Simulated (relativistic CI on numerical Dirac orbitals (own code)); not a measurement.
# Slater and spin-orbit integrals, Ds18+

Calculated at this level of theory: Dirac-Coulomb-Breit CI, KLI orbitals optimised for each configuration, model QED (radiative potential, 1s self-energy scaled to tabulated hydrogen-like ionisation energies), unscaled Slater integrals (own radial code, finite nucleus).

Slater integrals F^k, G^k are unscaled and averaged over j, outside the closed core [Xe] 4f14 5d10 6p6; ζ comes from projecting the Hamiltonian with its Breit term on Σ l·s of the shell.

- 5f⁶6s²: F^2(5f,5f) = 153330, F^4(5f,5f) = 103750, F^6(5f,5f) = 77803, ζ(5f) = 14995 cm⁻¹; <r>(5f) = 0.6664, <r^2>(5f) = 0.5069 (bohr units).
- 5f⁸: F^2(5f,5f) = 151990, F^4(5f,5f) = 102770, F^6(5f,5f) = 77028, ζ(5f) = 14630 cm⁻¹; <r>(5f) = 0.6724, <r^2>(5f) = 0.5163 (bohr units).
- 5f⁷6s: F^2(5f,5f) = 152660, F^4(5f,5f) = 103260, F^6(5f,5f) = 77416, ζ(5f) = 14812, G^3(5f,6s) = 59877 cm⁻¹; <r>(5f) = 0.6694, <r^2>(5f) = 0.5116, <r>(6s) = 0.8828, <r^2>(6s) = 0.8641 (bohr units).

Averages of the first 7 configurations, taken without configuration mixing, which lowers the lowest level and can move excited configurations by several eV; other configurations of the list can lie among them:

| Configuration | Parity | States | Average energy above the lowest level (eV) |
| --- | --- | --- | --- |
| 5f⁶6s² | even | 3003 | 28.7 |
| 5f⁸ | even | 3003 | 112.5 |
| 5f⁷6s | odd | 6864 | 69.4 |
| 5f⁵6s²7s | odd | 4004 | 209.7 |
| 5f⁴6s²7s² | even | 1001 | 400.3 |
| 5f⁵6s²8s | odd | 4004 | 303.1 |
| 5f⁶7s² | even | 3003 | 472.5 |

Cost: the run behind this needed 1.1 s (wall time) on one thread (processor not recorded).
